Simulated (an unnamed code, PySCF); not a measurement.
Gas-phase reaction 2 R1 → P1, each structure at its B3LYP-D3(BJ)/def2-TZVP stationary point, reached from a drawn start (curvature not checked).
R1, H2O (SMILES O) (charge 0, multiplicity 1):
```xyz
3

O      0.007     0.390     0.000
H     -0.768    -0.181     0.000
H      0.761    -0.209     0.000
```
P1, H4O2 (SMILES O.O) (charge 0, multiplicity 1):
```xyz
6

O      0.046    -1.242    -0.058
H     -0.823    -1.580     0.186
H      0.648    -1.547     0.630
H      0.000     0.689    -0.052
O     -0.059     1.650     0.071
H      0.188     2.031    -0.777
```

```tsv
level	reaction energy (kcal/mol)	minus MP2/CBS(aug-cc-pVTZ, aug-cc-pVQZ) + ΔCCSD(T)/aug-cc-pVTZ
HF/aug-cc-pVDZ	-3.59	1.48
HF/aug-cc-pVQZ	-3.36	1.71
SVWN5/def2-TZVPPD	-8.09	-3.02
BLYP/def2-TZVPPD	-4.13	0.94
revPBE/def2-TZVPPD	-3.45	1.62
r2SCAN-D3(BJ)/def2-TZVPPD	-5.31	-0.24
r2SCAN-D4/def2-TZVPPD	-5.28	-0.22
BHLYP-D3(BJ)/def2-TZVPPD	-5.37	-0.30
MP2/aug-cc-pVTZ	-5.18	-0.11
MP2/aug-cc-pVQZ	-5.08	-0.01
SCS-MP2/aug-cc-pVTZ	-4.73	0.34
CCSD/aug-cc-pVDZ	-4.98	0.09
CCSD(T)/aug-cc-pVDZ	-5.29	-0.22
MP2/CBS(aug-cc-pVTZ, aug-cc-pVQZ) + ΔCCSD(T)/aug-cc-pVTZ	-5.07	0.00
```

 The comparison column counts from a level with limits of its own.

P less R. No zero-point or thermal terms. One arrangement of each flexible species, with no search for the lowest. No counterpoise correction.

Cores are frozen in the correlated methods. CBS: X⁻³ extrapolation of the correlation energy, Hartree–Fock from the larger set.

Run with the unnamed code (Gaussian orbitals); PySCF for the D3/D4 terms. Each number belongs to the level named beside it.

The unnamed code is an electronic-structure program.
